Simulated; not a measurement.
Species: Pt3+. Configuration: [Kr] 4d10 4f14 5s1.5 5p6 5d7 6p0.5 (fractional occupations, a model configuration).

Calculated with a radial shooting solver on a logarithmic mesh with Libxc functionals: Dirac Kohn-Sham, Wu-Cohen GGA, spin-unpolarised, spherical densities, point nucleus; open shells fill j = l - 1/2 first.

Energy parts (eV):
total: -501812.06
kinetic: 574343.45
electron-nucleus: -1259106.98
Hartree: 192600.07
exchange-correlation: -9648.61

Orbitals (lengths in bohr, moments of r in powers of bohr; <r^-3> diverges for s and p1/2; r(max) is where P^2 peaks):
orbital  occ.  eigenvalue (eV)   r(max)       <r^4>   <1/r>  <r^-3>  small-component weight
1s1/2       2        -78348.72  0.01061   4.517e-07   94.02       -                8.75e-02
2s1/2       2        -13785.95  0.06142  0.00006616   23.05       -                2.00e-02
2p1/2       2        -13214.48  0.04532  0.00003944   23.00       -                2.01e-02
2p3/2       4        -11485.07  0.05259  0.00006033   18.86   19620                1.79e-02
3s1/2       2        -3268.453   0.1729    0.002414   8.461       -                6.66e-03
3p1/2       2        -3012.066   0.1614    0.002111   8.373       -                6.61e-03
3p3/2       4        -2631.916   0.1762    0.002888   7.295    4536                5.98e-03
3d3/2       4        -2205.094   0.1374    0.001925   7.192   790.6                5.86e-03
3d5/2       6        -2123.170   0.1415    0.002115   6.945   659.2                5.69e-03
4s1/2       2        -733.6240   0.3903     0.05478   3.575       -                2.25e-03
4p1/2       2        -624.8789   0.3888     0.05877   3.465       -                2.15e-03
4p3/2       4        -534.2834   0.4194     0.07990   3.090    1083                1.91e-03
4d3/2       4        -356.2177   0.4130     0.09686   2.885   168.6                1.71e-03
4d5/2       6        -339.3710   0.4225      0.1064   2.798   137.4                1.65e-03
5s1/2     1.5        -140.5109   0.8674       1.458   1.446       -                5.61e-04
4f5/2       6        -111.8329   0.3825      0.2094   2.411   28.03                1.27e-03
4f7/2       8        -108.3676   0.3871      0.2220   2.377   26.65                1.24e-03
5p1/2       2        -105.4338   0.9175       2.065   1.322       -                4.81e-04
5p3/2       4         -89.9404   0.9960       2.927   1.189   182.7                4.11e-04
5d3/2       4         -42.3128    1.195       9.285  0.9078   17.76                2.48e-04
5d5/2       3         -40.5808    1.228       10.43  0.8789   14.19                2.34e-04
6s1/2       0         -33.6219    2.073       49.39  0.5621       -                1.08e-04
6p1/2     0.5         -25.5437    2.364       89.89  0.4828       -                8.15e-05
6p3/2       0         -23.3922    2.566       120.9  0.4443   25.85                7.15e-05
5f5/2       0         -10.5828    3.458       533.3  0.3067  0.2248                2.68e-05
5f7/2       0         -10.5587    3.476       540.6  0.3050  0.2182                2.66e-05

The highest occupied level is 6p1/2 at -25.544 eV. The configuration is held as typed, so some empty levels lie below it. The density falls to 0.001 e/bohr^3 at r = 3.58 bohr. Summed over all electrons, <r^2> = 39.87 bohr^2, which gives a Langevin (diamagnetic) susceptibility term of -31.6 x 10^-6 cm^3/mol.

Cost: the run behind this took 0.21 s of wall time on one thread (processor not recorded).
